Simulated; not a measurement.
Reactions of `C[Si](C)(F)S`.

Calculated with an electronic-structure code (gas phase, PBE0-D4/def2-TZVP geometries, no zero-point term in ΔE). CCSD(T)/CBS adds triple-zeta CCSD(T) − MP2 to the extrapolated MP2 energy (def2 sets, frozen cores). This one scheme is used for every species, atoms too. Open shells (•) are unrestricted, without spin–orbit coupling. Spin–orbit coupling would lower the free atoms: a little for C, F, S, Si. For Mg outer-core shells are correlated without core-valence functions, so the limit isn't a true one: a few kJ/mol of doubt a bond, and 10 to 20 or more in all where bonds break to atoms. One conformer a species, not always the lowest.

Q: Order these by ΔE at CCSD(T)/CBS, lowest first. (Best estimate.)
A. `C[Si](C)(F)S` + H₂ → `C[SiH](F)S` + CH₄
B. `C[Si](C)(F)S` → 2 C• + F• + 7 H• + S• + Si•
C. `C[Si](C)(F)S` + H–F → `C[Si](C)(F)F` + H₂S
D. `C[Si](C)(F)S` + SiH₄ → `C[Si](F)([SiH3])S` + CH₄
E. `C[Si](C)(F)S` + `[CH3][Mg][F]` → `C[CH2][Mg][F]` + `C[SiH](F)S`
F. `C[Si](C)(F)S` → `CC(F)S[SiH3]`
G. `C[Si](C)(F)S` → `CF` + `C[Si]S`
H. `C[Si](C)(F)S` + HCl → `C[Si](F)(S)Cl` + CH₄

A: H (-106.3 kJ/mol), C (-95.7 kJ/mol), A (-19.6 kJ/mol), D (+3.7 kJ/mol), E (+72.5 kJ/mol), F (+325.0 kJ/mol), G (+416.2 kJ/mol), B (+4523.1 kJ/mol).

Largest T1 diagnostic: 0.014, for `C[Si]S`.

Wall times of runs on species here (2 to 12 atoms): PBE0-D4/def2-TZVP vibrational analysis (14 runs), 0.15 s to 3.5 min each; PBE0-D4/def2-TZVP relaxation (16 runs), 0.15 to 74 s each. They ran on 2 to 4 threads of Arm Neoverse V1 or Arm Neoverse V2 (where recorded). Some hosts were shared, and the program was a development build.
